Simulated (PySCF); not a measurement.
# A computed series [M(CN)2]2+

Computed with PySCF 2.14.0, PBE0, def2-SVP on the ligands, density fitting, scalar-relativistic core potentials, no spin-orbit coupling, vacuum. Each member is relaxed from one template within its symmetry. Distances are means of the shortest metal–ligand contacts, charges and spins Mulliken's; removal energies are rigid, with the ligand's formal charge and no counterpoise, so too large; for an anion taken off a cation in vacuum most of it is the attraction of opposite charges, and multiply charged cations can part far more cheaply with an electron moved from ligand to metal. lcecp potentials hold a fixed number of 4f electrons in the core, out of states, spins and gaps.

| metal | basis on the metal | point group | M–CN (Å) | charge on M (e) | removal of one CN (eV) | strongest infrared band, degenerate modes summed (cm⁻¹) | unstable modes (below −25 cm⁻¹) |
| --- | --- | --- | --- | --- | --- | --- | --- |
| Ce | lcecp-2-SVP with ECP46 | C2v | 2.192 | 2.13 | 20.82 | 2188 | 0 |
| Pr | lcecp-2-SVP with ECP47 | C2v | 2.183 | 1.96 | 20.98 | 2187 | 0 |
| Nd | lcecp-2-SVP with ECP48 | C2v | 2.168 | 1.99 | 21.15 | 2185 | 0 |
| Tb | lcecp-2-SVP with ECP53 | C2v | 2.106 | 1.95 | 21.80 | 2183 | 0 |
| Hf | def2-SVP with ECP60 | C2v | 2.051 | 1.99 | 22.42 | 2192 | 0 |
| Pb | def2-SVP with ECP60 | D∞h | 2.056 | 1.44 | 24.59 | 2268 | 0 |

(1) A further member has point group C2v, M–CN (Å) 2.096, charge on M (e) 1.85, removal of one CN (eV) 21.90, strongest infrared band, degenerate modes summed (cm⁻¹) 2186, unstable modes (below −25 cm⁻¹) 0. Which metal is it?

One start shape was tried for each, so a minimum needn't be the lowest isomer. Oxidation states forced by the potential, rare, strongly oxidising or of another configuration in reality: [Pr(CN)2]2+, [Nd(CN)2]2+, [Tb(CN)2]2+, [Dy(CN)2]2+.

Answers

(1) Dy, lcecp-2-SVP with ECP54. The answer isn't unique; the calculation gave this one.

Run times: 28 timed runs behind this (inputs of 5 atoms) took 0.5 s to 1.8 min of wall time each (median 21 s), on 2 threads of various Arm Neoverse and Intel Xeon processors. The hosts were shared with other jobs.
